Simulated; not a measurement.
Species: Lr4+. Configuration: [Rn] 5f13. All-electron calculation, Dirac Kohn-Sham, LDA (Slater exchange, Perdew-Zunger correlation), spin-unpolarised, spherical densities, finite nucleus; open shells are shared between the two j in proportion to 2j + 1; Fermi nuclear charge, rms radius 5.95 fm (estimated from 0.836 A^(1/3) + 0.57 fm). Program: a radial shooting solver on a logarithmic mesh with Libxc functionals.

Normalised radial functions P(r) = r R(r) (large component), r in bohr:

| r | 6s1/2 | 6p3/2 |
|---|---|---|
| 0.002086 | 0.1420 | 0.0072 |
| 0.002804 | 0.1545 | 0.0120 |
| 0.00374 | 0.1600 | 0.0195 |
| 0.005029 | 0.1539 | 0.0315 |
| 0.006707 | 0.1304 | 0.0490 |
| 0.009017 | 0.0820 | 0.0747 |
| 0.01203 | 0.0083 | 0.1073 |
| 0.01617 | -0.0888 | 0.1456 |
| 0.02157 | -0.1820 | 0.1776 |
| 0.029 | -0.2324 | 0.1847 |
| 0.03867 | -0.1838 | 0.1395 |
| 0.05199 | -0.0077 | 0.0207 |
| 0.06935 | 0.2203 | -0.1404 |
| 0.09324 | 0.3224 | -0.2510 |
| 0.1244 | 0.1180 | -0.1724 |
| 0.1672 | -0.2940 | 0.1133 |
| 0.223 | -0.4274 | 0.3435 |
| 0.2974 | 0.0112 | 0.1993 |
| 0.3999 | 0.5819 | -0.2783 |
| 0.5333 | 0.4317 | -0.5066 |
| 0.717 | -0.4349 | -0.0964 |
| 0.9564 | -1.0773 | 0.5890 |
| 1.286 | -1.0034 | 0.9625 |
| 1.715 | -0.5434 | 0.8242 |
| 2.306 | -0.1694 | 0.4375 |
| 3.075 | -0.0295 | 0.1435 |
| 4.135 | -0.0022 | 0.0242 |

6s1/2: eigenvalue -112.89 eV, 5 radial nodes at r = 0.0124, 0.0525, 0.136, 0.296, 0.626 bohr, <r> = 1.16 bohr, 90 % of the charge inside 1.64 bohr. 6p3/2: eigenvalue -66.345 eV, 4 radial nodes at r = 0.0541, 0.151, 0.339, 0.747 bohr, <r> = 1.51 bohr, 90 % of the charge inside 2.16 bohr.

The run behind this took 0.21 s of wall time on one thread (processor not recorded).
